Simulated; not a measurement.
# Ligand exchange: C5H12 + GaH(NH2)2 → C4H11N + GaH(CH3)(NH2)

Species: C5H12 (pentane) `CCCCC`, singlet; GaH(NH2)2, singlet; C4H11N (butylamine) `CCCCN`, singlet; GaH(CH3)(NH2), singlet. The partners trade CH3 for NH2: C–CH3 and Ga–NH2 bonds give way to C–NH2 and Ga–CH3.

Shapes, held fixed at every level: PBE0-D4/def2-TZVP. Flexible molecules stand in one conformer, not always the lowest. Programs: an electronic-structure code. Electronic energies: no zero-point or thermal term.

Q: Estimate ΔE of this reaction.

A: The highest level, CCSD(T)/def2-TZVPP, gives ΔE = +76.5 kJ/mol; the levels span +68.5 to +84.4. The column of differences is taken from that level and isn't an error. No measured value is set beside it here. Relativity is left out for Ga unless named. Correlated rows may include outer-core shells of Ga, which these sets cover unevenly.

```tsv
level	kind	ΔE (kJ/mol)	less CCSD(T)/def2-TZVPP
HF/def2-TZVPP	Hartree–Fock	+84.4	+7.9
PBE-D4/def2-TZVPP	GGA	+68.5	-8.0
B3LYP-D4/def2-TZVPP	global hybrid	+74.0	-2.5
wB97M-V/def2-TZVPP	range-separated hybrid	+73.7	-2.8
MP2/def2-TZVPP	perturbation theory	+80.1	+3.6
CCSD/def2-TZVPP	coupled cluster or CI	+77.8	+1.3
CCSD(T)/def2-TZVPP	coupled cluster or CI	+76.5	0.0
```

Run times: 18 timed runs behind this (inputs of 8 to 17 atoms) took 1.7 s to 4.1 min of wall time each (median 6.8 s), on 2 to 4 threads of AMD EPYC 7R13 or Intel Xeon 6975P-C (where recorded), plus one NVIDIA H100 GPU for 5 of the runs. Some hosts and some GPUs were shared, and the program was a development build.
